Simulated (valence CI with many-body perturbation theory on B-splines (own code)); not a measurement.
**Which ion has this spectrum?**

A relativistic CI+MBPT calculation for an atom or ion with 31 electrons gives these levels (eV):

```csv
J,Parity,E,g
1/2,odd,0.0,0.65
1/2,even,179.7,2.04
3/2,odd,559.9,1.32
3/2,even,716.4,1.62
5/2,even,730.6,1.33
3/2,even,748.4,1.01
1/2,even,751.2,1.30
3/2,even,827.7,0.80
3/2,odd,927.0,1.31
5/2,even,933.6,1.19
3/2,odd,970.6,0.51
5/2,odd,984.2,1.01
1/2,odd,1004.8,0.42
3/2,odd,1009.0,1.24
```

The energies are calculated, and their last digits are not significant.

(1) Which is it?
A. Fm69+
B. Db74+
C. No71+
D. Es68+

Answers

(1) C. No71+, ground level (4s^2 4p1/2) J=1/2.

Run time: the calculation behind this took 2 min of wall time on one thread of Arm Neoverse V1. The host was shared with other jobs, which can slow a run.
